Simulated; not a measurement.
The numbers below are computed, except where a source is named.
Th+, configuration [Rn] 6d0.75 7s2 7p0.25 (fractional occupations, a model configuration).

Code: a radial shooting solver on a logarithmic mesh with Libxc functionals. Model: scalar-relativistic Kohn-Sham, LDA (Slater exchange, Perdew-Wang correlation), spin-polarised, spherical densities, finite nucleus; open shells are filled with parallel spins first (spin-orbit coupling, left out, can overturn this in heavy ions); Fermi nuclear charge, rms radius 5.7848 fm.

Energy parts (hartree):
part                       energy
total                 -26419.9012
kinetic                30751.8453
electron-nucleus      -66577.5392
Hartree                 9845.5762
exchange-correlation    -439.7834

Orbitals (lengths in bohr, moments of r in powers of bohr; r(90%) holds 90 % of the orbital's charge):
| orbital | occ. | eigenvalue (hartree) | r(90%) |
|---|---|---|---|
| 1s up | 1 | -4036.416 | 0.0261 |
| 1s down | 1 | -4036.416 | 0.0261 |
| 2s up | 1 | -748.8936 | 0.0925 |
| 2s down | 1 | -748.8931 | 0.0925 |
| 2p up | 3 | -627.5055 | 0.0897 |
| 2p down | 3 | -627.5051 | 0.0897 |
| 3s up | 1 | -187.9288 | 0.224 |
| 3s down | 1 | -187.9285 | 0.224 |
| 3p up | 3 | -154.0178 | 0.234 |
| 3p down | 3 | -154.0175 | 0.234 |
| 3d up | 5 | -123.4330 | 0.220 |
| 3d down | 5 | -123.4326 | 0.220 |
| 4s up | 1 | -47.44370 | 0.475 |
| 4s down | 1 | -47.44323 | 0.475 |
| 4p up | 3 | -36.34680 | 0.515 |
| 4p down | 3 | -36.34633 | 0.515 |
| 4d up | 5 | -24.79801 | 0.549 |
| 4d down | 5 | -24.79747 | 0.549 |
| 4f up | 7 | -12.42440 | 0.576 |
| 4f down | 7 | -12.42383 | 0.576 |
| 5s up | 1 | -10.70399 | 0.985 |
| 5s down | 1 | -10.70257 | 0.985 |
| 5p up | 3 | -7.30812 | 1.12 |
| 5p down | 3 | -7.30670 | 1.12 |
| 5d up | 5 | -3.64816 | 1.35 |
| 5d down | 5 | -3.64652 | 1.35 |
| 6s up | 1 | -1.99613 | 2.17 |
| 6s down | 1 | -1.98963 | 2.16 |
| 6p up | 3 | -1.15956 | 2.67 |
| 6p down | 3 | -1.14923 | 2.66 |
| 6d up | 0.75 | -0.37982 | 4.21 |
| 6d down | 0 | -0.36534 | 4.24 |
| 7s up | 1 | -0.39649 | 5.21 |
| 7s down | 1 | -0.38324 | 5.26 |
| 7p up | 0.25 | -0.23555 | 6.74 |
| 7p down | 0 | -0.22603 | 6.84 |
| 7d up | 0 | -0.09030 | 11.1 |
| 7d down | 0 | -0.08667 | 11.4 |

The highest occupied level is 7p up at -6.410 eV. The configuration is held as typed, so some empty levels lie below it. Summed over all electrons, <r^2> = 91.96 bohr^2, which gives a Langevin (diamagnetic) susceptibility term of -72.8 x 10^-6 cm^3/mol. The electron density at the nucleus is 5.703e+06 e/bohr^3 (large components only). The density falls to 0.001 e/bohr^3 at r = 5.18 bohr. The spin density at the nucleus is -2.050 e/bohr^3 (1s -0.059, 2s -0.171, 3s -0.009, 4s 0.090, 5s -0.092, 6s -5.437, 7s 3.627). Spin moment in Bohr magnetons: 1.

Cost: the calculation behind this took 0.36 s on one thread (processor not recorded).
